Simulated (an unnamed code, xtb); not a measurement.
A geometry optimisation of C3H4BeO with r2SCAN-D4/def2-SVP

The starting geometry of this gas-phase singlet was built from a drawn formula by distance geometry and a force field; its bonds are those of `C=[C]1[Be][C@@H]1O`.

| atom | x (Å) | y (Å) | z (Å) |
| --- | --- | --- | --- |
| C | -0.6558 | -0.4717 | -0.4090 |
| C | 0.0896 | 0.3652 | 0.3951 |
| C | 0.5043 | 0.7323 | 1.7330 |
| Be | 1.1903 | 1.7114 | 0.7490 |
| O | 1.2642 | -0.3135 | 2.3497 |
| H | -0.6088 | -0.3541 | -1.4463 |
| H | -1.2200 | -1.3226 | 0.0929 |
| H | -0.2874 | 0.9979 | 2.4060 |
| H | 2.0029 | 0.1253 | 2.8623 |

Q: Where would you expect an optimisation with r2SCAN-D4/def2-SVP to take it?

A: It keeps its bonds, and is `C=[C]1[Be][C@@H]1O`. Distances that change by over a tenth: C2–C3 (1.45 → 1.61 Å).

The energy falls by 1.37 eV over 23 steps:

```csv
step,E − E(last) (eV)
1,1.372
3,0.583
6,0.210
8,0.175
11,0.064
13,0.015
16,0.003
18,0.001
21,0.000
23,0.000
```

Final geometry (Å):

```csv
atom,x (Å),y (Å),z (Å)
C,-0.3654,-0.4722,-0.2043
C,0.0121,0.6983,0.3205
C,0.5063,0.8615,1.8409
Be,1.0212,1.9145,0.6344
O,0.8608,-0.2764,2.5281
H,-0.5793,-0.5703,-1.2757
H,-0.4915,-1.3759,0.4103
H,-0.2840,1.3774,2.4230
H,1.5992,-0.6865,2.0555
```

From the same start GFN2-xTB ends elsewhere, differing in Be4–O5 (1.74 against 2.90 Å here).

The end wasn't checked by frequencies. Run with the unnamed code, 70 s on 1 thread of Arm Neoverse V1 (shared host).
